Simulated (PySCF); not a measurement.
Intended: F$_{2}$Sn, charge -1, doublet, at a GFN2-xTB geometry (such geometries of metal compounds can be far from the true shape) (a state made from the parent by changing its charge; the spin is typed, not shown lowest) (core potentials on Sn), PySCF with CAMB3LYP/def2-SVP.

Input for PySCF:
```python
from pyscf import gto, scf, dft

mol = gto.M(
    atom='''
Sn    0.036924   -0.022251    0.327830
F     0.822972    1.706218   -0.903269
F    -1.028104   -1.582600   -0.918007
''',
    basis='def2-svp',
    ecp={'Sn': 'def2-svp'},
    charge=-1,
    spin=1,
    verbose=4,
)

mf = dft.UKS(mol)
mf.xc = 'camb3lyp'
mf.omega = 0
mf.kernel()
```

Output, abridged:

```
PySCF version 2.14.0

[INPUT] verbose = 4
[INPUT] num. atoms = 3
[INPUT] num. electrons = 41
[INPUT] charge = -1
[INPUT] spin (= nelec alpha-beta = 2S) = 1
[INPUT] symmetry False subgroup None
[INPUT] Mole.unit = angstrom
[INPUT] Symbol           X                Y                Z      unit          X                Y                Z       unit  Magmom
[INPUT]  1 Sn     0.036924000000  -0.022251000000   0.327830000000 AA    0.069776247423  -0.042048295998   0.619508915416 Bohr   0.0
[INPUT]  2 F      0.822972000000   1.706218000000  -0.903269000000 AA    1.555191688186   3.224284728803  -1.706931026810 Bohr   0.0
[INPUT]  3 F     -1.028104000000  -1.582600000000  -0.918007000000 AA   -1.942834987570  -2.990680564737  -1.734781810434 Bohr   0.0

nuclear repulsion = 103.958509534383
number of shells = 22
number of NR pGTOs = 109
number of NR cGTOs = 54
basis = def2-svp
ecp = {'Sn': 'def2-svp'}

******** <class 'pyscf.dft.uks.UKS'> ********
method = UKS
initial guess = minao
damping factor = 0
level_shift factor = 0
DIIS = <class 'pyscf.scf.diis.CDIIS'>
diis_start_cycle = 1
diis_space = 8
diis_damp = 0
SCF conv_tol = 1e-09
SCF conv_tol_grad = None
SCF max_cycles = 50
direct_scf = True
direct_scf_tol = 1e-13
number electrons alpha = 21  beta = 20
XC library pyscf.dft.libxc version 7.1.2
    S. Lehtola, C. Steigemann, M. J. T. Oliveira, and M. A. L. Marques,  SoftwareX 7, 1–5 (2018)
XC functionals = camb3lyp
    T. Yanai, D. P. Tew, and N. C. Handy,  Chem. Phys. Lett. 393, 51 (2004)
radial grids:
    Treutler-Ahlrichs [JCP 102, 346 (1995); DOI:10.1063/1.469408] (M4) radial grids

becke partition: Becke, JCP 88, 2547 (1988); DOI:10.1063/1.454033
pruning grids: <function nwchem_prune>
grids dens level: 3
symmetrized grids: False
atomic radii adjust function: <function treutler_atomic_radii_adjust>
small_rho_cutoff = 0
Set gradient conv threshold to 3.16228e-05
tot grids = 50488
init E= -403.156970114586

cycle= 1 E= -427.45518580833  delta_E= -24.3  |g|= 1.29  |ddm|= 4.68
cycle= 2 E= -427.813938122047  delta_E= -0.359  |g|= 0.795  |ddm|= 2.36
cycle= 3 E= -428.012987057575  delta_E= -0.199  |g|= 0.165  |ddm|= 0.551
cycle= 4 E= -428.021782518229  delta_E= -0.0088  |g|= 0.00812  |ddm|= 0.114
cycle= 5 E= -428.021889282204  delta_E= -0.000107  |g|= 0.00224  |ddm|= 0.0303
cycle= 6 E= -428.021899780131  delta_E= -1.05e-05  |g|= 0.000641  |ddm|= 0.0113
cycle= 7 E= -428.02190091082  delta_E= -1.13e-06  |g|= 0.000349  |ddm|= 0.00243
cycle= 8 E= -428.021901415819  delta_E= -5.05e-07  |g|= 0.000138  |ddm|= 0.00203
cycle= 9 E= -428.021901499937  delta_E= -8.41e-08  |g|= 2.84e-05  |ddm|= 0.00116
cycle= 10 E= -428.02190150173  delta_E= -1.79e-09  |g|= 7.85e-06  |ddm|= 0.000168
cycle= 11 E= -428.021901501831  delta_E= -1e-10  |g|= 3.61e-06  |ddm|= 1.69e-05
Extra cycle  E= -428.021901501845  delta_E= -1.46e-11  |g|= 2.33e-06  |ddm|= 8.09e-06
converged SCF energy = -428.021901501845  <S^2> = 0.75948859  2S+1 = 2.0094662
```

Problem. Why isn't this the intended calculation, and what should change?

Solution. mf.omega = 0 was set on a range-separated functional. The run ends without an error, but with the wrong result: -428.02190 Eh against -413.82932 Eh for the correct input (-14.19 Eh). <S^2> gives no warning: 0.759 against 0.753, both ordinary for a doublet. Mend: drop the line.
```diff
 mf.xc = 'camb3lyp'
-mf.omega = 0
 mf.kernel()
```
